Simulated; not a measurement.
Gas-phase electronic energies from the program, PBE0-D4/def2-TZVP geometries. CCSD(T)/CBS is the MP2 limit (def2-TZVPP, def2-QZVPP) plus CCSD(T) − MP2 in def2-TZVPP, frozen cores. DFT in def2-TZVPP. B3LYP here is the variant with VWN-RPA as its local correlation; programs differ in this. For Se outer-core shells are correlated without core-valence functions, which leaves a few kJ/mol of doubt a bond. Scalar relativity is left out up to krypton. One conformer a species, not always the lowest.

Reaction (formal exchange of groups at the Si–C bond): `C[SiH2][Se]C` + `CC[Se]C` → `C[Se][SiH2][Se]C` + `CCC`

| species | B3LYP energy (Eh) |
| --- | --- |
| `C[SiH2][Se]C` | -2772.21077 |
| `CC[Se]C` | -2520.77668 |
| `C[Se][SiH2][Se]C` | -5173.81459 |
| `CCC` | -119.19521 |

**Question.** Work out ΔE.

**Answer.** ΔE = (-5173.81459) + (-119.19521) − (-2772.21077) − (-2520.77668) = -0.02235 Eh = -14.0 kcal/mol. CCSD(T)/CBS gives -14.7 kcal/mol.

Largest T1 diagnostic among the species: 0.009.

In def2-TZVPP, CCSD(T) changes the Hartree–Fock value by +1.1 kcal/mol (the triples alone add +0.0 kcal/mol) and MP2 changes it by +0.7 kcal/mol.

Wall-clock times of runs on species here: PBE0-D4/def2-TZVP vibrational analysis (3 runs), 1.7 to 2.8 min each. They ran on 2 to 4 threads of Arm Neoverse V1 (where recorded). Some shared hosts; development build.
